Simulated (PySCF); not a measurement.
Isomers of [C8H14P]+.

All values: PBE0/pcSseg-1 (PySCF) at GFN2-xTB geometries, gas phase, one conformer each.

(1) Rank by HOMO energy, highest first.
A. `[CH:1]#[C:2][CH2:3][P@@H+:4]1[CH2:5][CH2:6][CH2:7][C@H:8]1[CH3:9]` (charge +1) with C2–C3–P4–C5 170°, C3–P4–C5–C6 -106°, P4–C5–C6–C7 -39°, C5–C6–C7–C8 51°, C6–C7–C8–C9 -159°
B. `[CH2:1]=[CH:2][C:3]1=[C:4]([CH3:5])[P@@H+:6]1[CH:7]([CH3:8])[CH3:9]` (charge +1) with C1–C2–C3–C4 -179°, C4–P6–C7–C8 -36°
C. `[CH2:1]=[CH:2][C:3]1=[C:4]([CH3:5])[CH2:6][P@@H+:7]([CH3:8])[CH2:9]1` (charge +1) with C1–C2–C3–C4 173°, C3–C4–C6–P7 -14°, C4–C6–P7–C8 -99°, C6–P7–C9–C3 -19°, C2–C3–C9–P7 -167°
D. `[CH2:1]=[CH:2][PH+:3]([CH:4]=[CH2:5])[CH:6]1[CH2:7][CH2:8][CH2:9]1` (charge +1) with C1–C2–P3–C4 123°, C2–P3–C4–C5 -123°, C2–P3–C6–C7 69°, P3–C6–C7–C8 102°, C6–C7–C8–C9 11°, C7–C8–C9–C6 -11°, P3–C6–C9–C8 -102°
E. `[CH3:1][CH2:2][C@H:3]1[CH:4]=[CH:5][P@@H+:6]([CH3:7])[CH:8]=[CH:9]1` (charge +1) with C1–C2–C3–C4 -65°, C2–C3–C4–C5 114°, C4–C5–P6–C7 -117°, C5–P6–C8–C9 -7°, C2–C3–C9–C8 -114°
F. `[CH3:1][CH2:2][C:3]1=[CH:4][C:5]([CH3:6])=[CH:7][P@H+:8]1[CH3:9]` (charge +1) with C1–C2–C3–C4 138°

(2) Rank by the highest IAO charge on any atom, highest value first.
A. `[CH2:1]=[C:2]([CH3:3])[P@@H+:4]1[CH:5]=[C:6]([CH3:7])[CH2:8][CH2:9]1` (charge +1) with C1–C2–P4–C5 -131°, C2–P4–C5–C6 -127°, C5–C6–C8–C9 9°, C6–C8–C9–P4 -12°, C2–P4–C9–C8 132°
B. `[CH2:1]=[CH:2][C:3]1=[C:4]([CH3:5])[P@@H+:6]1[CH:7]([CH3:8])[CH3:9]` (charge +1) with C1–C2–C3–C4 -179°, C4–P6–C7–C8 -36°
C. `[CH3:1][CH2:2][C@H:3]1[CH:4]=[CH:5][P@@H+:6]([CH3:7])[CH:8]=[CH:9]1` (charge +1) with C1–C2–C3–C4 -65°, C2–C3–C4–C5 114°, C4–C5–P6–C7 -117°, C5–P6–C8–C9 -7°, C2–C3–C9–C8 -114°
D. `[P+]1(C)(C)C=CC(C=C1)C`
E. `[CH:1]#[C:2][CH2:3][P@@H+:4]1[CH2:5][CH2:6][CH2:7][C@H:8]1[CH3:9]` (charge +1) with C2–C3–P4–C5 170°, C3–P4–C5–C6 -106°, P4–C5–C6–C7 -39°, C5–C6–C7–C8 51°, C6–C7–C8–C9 -159°
F. `[CH3:1][CH2:2][CH2:3][PH+:4]1[CH:5]=[CH:6][CH2:7][CH:8]=[CH:9]1` (charge +1) with C1–C2–C3–P4 54°, C2–C3–P4–C5 50°

(3) Rank by HOMO–LUMO gap, lowest first.
A. `[CH2:1]=[CH:2][C:3]1=[C:4]([CH3:5])[CH2:6][P@@H+:7]([CH3:8])[CH2:9]1` (charge +1) with C1–C2–C3–C4 173°, C3–C4–C6–P7 -14°, C4–C6–P7–C8 -99°, C6–P7–C9–C3 -19°, C2–C3–C9–P7 -167°
B. `[CH:1]#[C:2][CH2:3][P@@H+:4]1[CH2:5][CH2:6][CH2:7][C@H:8]1[CH3:9]` (charge +1) with C2–C3–P4–C5 170°, C3–P4–C5–C6 -106°, P4–C5–C6–C7 -39°, C5–C6–C7–C8 51°, C6–C7–C8–C9 -159°
C. `[CH2:1]=[CH:2][P@H+:3]1[CH2:4][CH:5]=[C:6]([CH2:7][CH3:8])[CH2:9]1` (charge +1) with C1–C2–P3–C4 127°, C5–C6–C7–C8 0°, C2–P3–C4–C5 98°, P3–C4–C5–C6 14°, C5–C6–C9–P3 -14°, C2–P3–C9–C6 -98°
D. `[CH:1]#[C:2][PH+:3]1[CH2:4][CH2:5][CH2:6][CH2:7][CH2:8][CH2:9]1` (charge +1) with C2–P3–C4–C5 165°, P3–C4–C5–C6 28°, C4–C5–C6–C7 55°, C5–C6–C7–C8 -108°
E. `[CH2:1]=[C:2]([CH3:3])[P@@H+:4]1[CH:5]=[C:6]([CH3:7])[CH2:8][CH2:9]1` (charge +1) with C1–C2–P4–C5 -131°, C2–P4–C5–C6 -127°, C5–C6–C8–C9 9°, C6–C8–C9–P4 -12°, C2–P4–C9–C8 132°
F. `[CH3:1][CH2:2][C:3]1=[CH:4][C:5]([CH3:6])=[CH:7][P@H+:8]1[CH3:9]` (charge +1) with C1–C2–C3–C4 138°

Results:

(1) C (-10.37 eV), F (-11.30 eV), B (-11.58 eV), A (-12.06 eV), E (-12.27 eV), D (-12.62 eV).

(2) D (+1.231 e), C (+1.093 e), F (+1.071 e), A (+1.053 e), E (+1.029 e), B (+0.876 e).

(3) F (4.91 eV), A (5.74 eV), C (5.89 eV), E (7.00 eV), B (7.79 eV), D (8.04 eV).

All values together:

```csv
SMILES,HOMO (eV),LUMO (eV),lowest IAO charge (e),highest IAO charge (e),lowest Hirshfeld charge (e),highest Hirshfeld charge (e)
C#CC[P@@H+]1CCC[C@H]1C,-12.06,-4.28,-0.470 (C),+1.029 (P),-0.105 (C),+0.473 (P)
C=C[PH+](C=C)C1CCC1,-12.62,-5.55,-0.388 (C),+1.070 (P),-0.073 (C),+0.456 (P)
C=C[P@H+]1CC=C(CC)C1,-11.34,-5.45,-0.476 (C),+1.059 (P),-0.106 (C),+0.475 (P)
C=CC[P@H+](C=C)/C=C/C,-11.47,-5.34,-0.463 (C),+1.083 (P),-0.097 (C),+0.455 (P)
C=CC1=C(C)C[P@@H+](C)C1,-10.37,-4.63,-0.639 (C),+1.073 (P),-0.115 (C),+0.488 (P)
C=C(C)[P@@H+]1C=C(C)CC1,-12.05,-5.05,-0.468 (C),+1.053 (P),-0.105 (C),+0.446 (P)
CC1C=C[P+](C)(C)C=C1,-12.13,-4.94,-0.645 (C),+1.231 (P),-0.127 (C),+0.472 (P)
CCC[PH+]1C=CCC=C1,-12.23,-5.18,-0.464 (C),+1.071 (P),-0.109 (C),+0.451 (P)
C#C[PH+]1CCCCCC1,-12.93,-4.89,-0.463 (C),+1.092 (P),-0.096 (C),+0.487 (P)
CCC1=CC(C)=C[P@H+]1C,-11.30,-6.39,-0.631 (C),+1.056 (P),-0.112 (C),+0.458 (P)
CC[C@H]1C=C[P@@H+](C)C=C1,-12.27,-5.24,-0.645 (C),+1.093 (P),-0.121 (C),+0.467 (P)
C=CC1=C(C)[P@@H+]1C(C)C,-11.58,-5.74,-0.440 (C),+0.876 (P),-0.105 (C),+0.394 (P)
```

Conformers: `[CH:1]#[C:2][CH2:3][P@@H+:4]1[CH2:5][CH2:6][CH2:7][C@H:8]1[CH3:9]` (charge +1) with C2–C3–P4–C5 170°, C3–P4–C5–C6 -106°, P4–C5–C6–C7 -39°, C5–C6–C7–C8 51°, C6–C7–C8–C9 -159°; `[CH2:1]=[CH:2][PH+:3]([CH:4]=[CH2:5])[CH:6]1[CH2:7][CH2:8][CH2:9]1` (charge +1) with C1–C2–P3–C4 123°, C2–P3–C4–C5 -123°, C2–P3–C6–C7 69°, P3–C6–C7–C8 102°, C6–C7–C8–C9 11°, C7–C8–C9–C6 -11°, P3–C6–C9–C8 -102°; `[CH2:1]=[CH:2][P@H+:3]1[CH2:4][CH:5]=[C:6]([CH2:7][CH3:8])[CH2:9]1` (charge +1) with C1–C2–P3–C4 127°, C5–C6–C7–C8 0°, C2–P3–C4–C5 98°, P3–C4–C5–C6 14°, C5–C6–C9–P3 -14°, C2–P3–C9–C6 -98°; `[CH2:1]=[CH:2][CH2:3][P@H+:4]([CH:5]=[CH2:6])/[CH:7]=[CH:8]/[CH3:9]` (charge +1) with C1–C2–C3–P4 113°, C2–C3–P4–C5 -177°, C3–P4–C5–C6 117°, C3–P4–C7–C8 -123°; `[CH2:1]=[CH:2][C:3]1=[C:4]([CH3:5])[CH2:6][P@@H+:7]([CH3:8])[CH2:9]1` (charge +1) with C1–C2–C3–C4 173°, C3–C4–C6–P7 -14°, C4–C6–P7–C8 -99°, C6–P7–C9–C3 -19°, C2–C3–C9–P7 -167°; `[CH2:1]=[C:2]([CH3:3])[P@@H+:4]1[CH:5]=[C:6]([CH3:7])[CH2:8][CH2:9]1` (charge +1) with C1–C2–P4–C5 -131°, C2–P4–C5–C6 -127°, C5–C6–C8–C9 9°, C6–C8–C9–P4 -12°, C2–P4–C9–C8 132°; `[CH3:1][CH2:2][CH2:3][PH+:4]1[CH:5]=[CH:6][CH2:7][CH:8]=[CH:9]1` (charge +1) with C1–C2–C3–P4 54°, C2–C3–P4–C5 50°; `[CH:1]#[C:2][PH+:3]1[CH2:4][CH2:5][CH2:6][CH2:7][CH2:8][CH2:9]1` (charge +1) with C2–P3–C4–C5 165°, P3–C4–C5–C6 28°, C4–C5–C6–C7 55°, C5–C6–C7–C8 -108°; `[CH3:1][CH2:2][C:3]1=[CH:4][C:5]([CH3:6])=[CH:7][P@H+:8]1[CH3:9]` (charge +1) with C1–C2–C3–C4 138°; `[CH3:1][CH2:2][C@H:3]1[CH:4]=[CH:5][P@@H+:6]([CH3:7])[CH:8]=[CH:9]1` (charge +1) with C1–C2–C3–C4 -65°, C2–C3–C4–C5 114°, C4–C5–P6–C7 -117°, C5–P6–C8–C9 -7°, C2–C3–C9–C8 -114°; `[CH2:1]=[CH:2][C:3]1=[C:4]([CH3:5])[P@@H+:6]1[CH:7]([CH3:8])[CH3:9]` (charge +1) with C1–C2–C3–C4 -179°, C4–P6–C7–C8 -36°.

Run times: 12 timed runs behind this (PBE0/pcSseg-1 NMR shielding; inputs of 23 atoms) took 47 s to 2.6 min of wall time each (median 68 s), on one thread of Arm Neoverse V1 or Intel Xeon Platinum 8488C (where recorded). Some hosts were shared, so the times are rough.
